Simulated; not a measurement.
Reactions of C₂H₇ClGeO₂ (`C[O][Ge]([CH3])([OH])[Cl]`).

Computed with an electronic-structure code on PBE0-D4/def2-TZVP structures; ΔE is electronic, products minus reactants. CCSD(T)/CBS is the MP2 limit (def2-TZVPP, def2-QZVPP) plus CCSD(T) − MP2 in def2-TZVPP, frozen cores. This one scheme is used for every species. DFT in def2-TZVPP. No spin–orbit coupling; open shells (•) take unrestricted orbitals. For Ge, Ti outer-core shells are correlated without core-valence functions, which leaves a few kJ/mol of doubt a bond. Scalar relativity is left out up to krypton. Each species was taken in one conformer, which may not be the lowest.

```csv
reaction,PBE0-D4 (kcal/mol),B2PLYP (kcal/mol)
`C[O][Ge]([CH3])([OH])[Cl]` + SiH₄ → `C[O][Ge]([OH])([SiH3])[Cl]` + CH₄,-5.6,-3.7
`C[O][Ge]([CH3])([OH])[Cl]` → `COC` + `[OH][Ge][Cl]`,39.8,36.8
`C[O][Ge]([CH3])([OH])[Cl]` → `[CH3][Ge]([OH])[Cl]`• + `C[O]`•,91.7,93.8
`C[O][Ge]([CH3])([OH])[Cl]` → `[CH2]` (triplet) + `[CH3][Ge]([OH])([OH])[Cl]`,90.7,89.5
`C[O][Ge]([CH3])([OH])[Cl]` → `C[O][Ge][Cl]` + CH₃OH,43.5,40.5
`C[O][Ge]([CH3])([OH])[Cl]` + `[OH][Ti]([OH])([F])[F]` → `C[O][Ti]([OH])([F])[F]` + `C[O][GeH]([OH])[Cl]`,21.3,20.0
`C[O][Ge]([CH3])([OH])[Cl]` + `NC(O)(O)F` → `COC(N)(O)F` + `C[O][GeH]([OH])[Cl]`,23.8,23.1
`C[O][Ge]([CH3])([OH])[Cl]` + H₂O → `C[O][Ge]([CH3])([OH])[OH]` + HCl,11.7,9.9
`C[O][Ge]([CH3])([OH])[Cl]` + HCl → `C[O][Ge]([OH])([Cl])[Cl]` + CH₄,-16.6,-17.0
`C[O][Ge]([CH3])([OH])[Cl]` + NH₃ → `[CH3][Ge]([NH2])([OH])[Cl]` + CH₃OH,6.3,7.2
```

(1) Give the CCSD(T)/CBS values in the same order. (Estimate.)

Largest T1 diagnostic: 0.023, for `[OH][Ti]([OH])([F])[F]`.

Results:

(1) Computed: -3.4, 41.3, 101.9, 91.2, 44.7, 22.3, 24.4, 10.6, -15.3, 7.2 kcal/mol.

Wall times of runs on species here (2 to 14 atoms): PBE0-D4/def2-TZVPP single point (23 runs), 0.2 to 10 s each on 2 to 4 threads, plus one NVIDIA H100 GPU for 5 of the runs; PBE0-D4/def2-TZVP vibrational analysis (16 runs), 0.8 s to 3.1 min each on 2 to 4 threads, plus one NVIDIA H100 GPU for one of the runs. They ran on various AMD EPYC, Arm Neoverse and Intel Xeon processors (where recorded). Some hosts and some GPUs were shared, and the program was a development build.
